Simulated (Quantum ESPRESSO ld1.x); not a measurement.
In23+, 26 electrons, occupied as [Ar] 3d8 (the NIST ground configuration).

Calculated with ld1.x of Quantum ESPRESSO 7.5: scalar-relativistic Kohn-Sham, LDA (Slater exchange, Perdew-Zunger correlation), spin-polarised, spherical densities, point nucleus; open shells are filled with parallel spins first.

Energy parts (eV):
| part | energy |
|---|---|
| total | -152552.20 |
| kinetic | 159256.89 |
| electron-nucleus | -347686.94 |
| Hartree | 39356.06 |
| exchange-correlation | -3478.21 |

Orbitals (lengths in bohr, moments of r in powers of bohr; r(90%) holds 90 % of the orbital's charge):
| orbital | occ. | eigenvalue (eV) | r(90%) |
|---|---|---|---|
| 1s up | 1 | -28515.915 | 0.0534 |
| 1s down | 1 | -28515.780 | 0.0534 |
| 2s up | 1 | -4931.929 | 0.198 |
| 2s down | 1 | -4927.104 | 0.198 |
| 2p up | 3 | -4511.922 | 0.182 |
| 2p down | 3 | -4508.151 | 0.182 |
| 3s up | 1 | -1499.849 | 0.495 |
| 3s down | 1 | -1494.459 | 0.496 |
| 3p up | 3 | -1362.280 | 0.498 |
| 3p down | 3 | -1356.812 | 0.499 |
| 3d up | 5 | -1156.501 | 0.475 |
| 3d down | 3 | -1150.097 | 0.476 |

The highest occupied level is 3d down at -1150.1 eV. Summed over all electrons, <r^2> = 2.042 bohr^2, which gives a Langevin (diamagnetic) susceptibility term of -1.62 x 10^-6 cm^3/mol.

Time and hardware: the calculation behind this took 0.86 s (wall time) on one thread (processor not recorded).
